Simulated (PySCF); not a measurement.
Isomers of C4H10O3S. Theory: PBE0-D3(BJ)/def2-SVP geometry optimisation, gas phase (PySCF). Energies are electronic, without zero-point or thermal terms, for one conformer each. No frequencies were run at this level. Point groups hold within 0.08 Å.

**Question.** Order them by energy at this level, lowest first, and give relative energies in kcal/mol.
A. `[CH3:1][C:2]([CH3:3])([CH3:4])[S:5](=[O:6])(=[O:7])[OH:8]` with C2–S5–O8–H 112°
B. `[CH3:1][CH2:2][CH2:3][O:4][S:5]([CH3:6])(=[O:7])=[O:8]` with C1–C2–C3–O4 -54°, C2–C3–O4–S5 -67°, C3–O4–S5–C6 -154°

**Answer.** A (0.0), B (11.4).

As drawn, the lower has an O–H bond, which the higher lacks.

```json
{"SMILES": "CC(C)(C)S(=O)(=O)O", "E (Eh)": "-781.30011", "E rel (kcal/mol)": "0.0", "dipole (D)": "3.86", "point group": "–", "A, B, C (MHz)": "2345, 1583, 1567"}
{"SMILES": "CCCOS(C)(=O)=O", "E (Eh)": "-781.28190", "E rel (kcal/mol)": "11.4", "dipole (D)": "2.89", "point group": "C1", "A, B, C (MHz)": "3134, 1216, 1144"}
```

**Question.** How do the relative energies change in single points at PBE0/pcSseg-1 (no added dispersion term) on the same geometries?

**Answer.** 
```tsv
SMILES	PBE0-D3(BJ)/def2-SVP (kcal/mol)	PBE0/pcSseg-1 (kcal/mol)	shift
CC(C)(C)S(=O)(=O)O	0.0	0.0	0.0
CCCOS(C)(=O)=O	11.4	10.6	-0.8
```

Each column counts from its own lowest isomer. The order is unchanged; the largest shift is 0.8 kcal/mol.

Wall times with 18 atoms in the input: PBE0/pcSseg-1 NMR shielding (2 runs), 26 to 68 s each; PBE0-D3(BJ)/def2-SVP geometry optimisation (2 runs), 94 s to 3.2 min each. They ran on one thread (processor not recorded). The times give a sense of scale, and aren't a controlled comparison.
